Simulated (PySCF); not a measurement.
Removing the step error of a finite difference

System: trisilylphosphine (H9PSi3), singlet, at a GFN2-xTB geometry. Level: PBE0/6-31G, polarisability (PySCF). Sums are taken with unrounded values, so a last digit can differ.

Second differences of the energy in a field along z gave a polarisability along z of 79.200 bohr³ at step 0.02 and 79.604 bohr³ at step 0.05 (atomic units).

Question: Extrapolate to zero step.

Answer: The leading error of a symmetric difference goes as h², so A(h) = A0 + c h². Then c = (79.604 - (79.200))/(0.05² - 0.02²) = 192 (atomic units) and A0 = 79.200 - c × 0.02² = 79.123 bohr³. The analytic value from the same program and level is 79.124 bohr³: the smaller step missed it by 0.076, the extrapolation by -0.001.
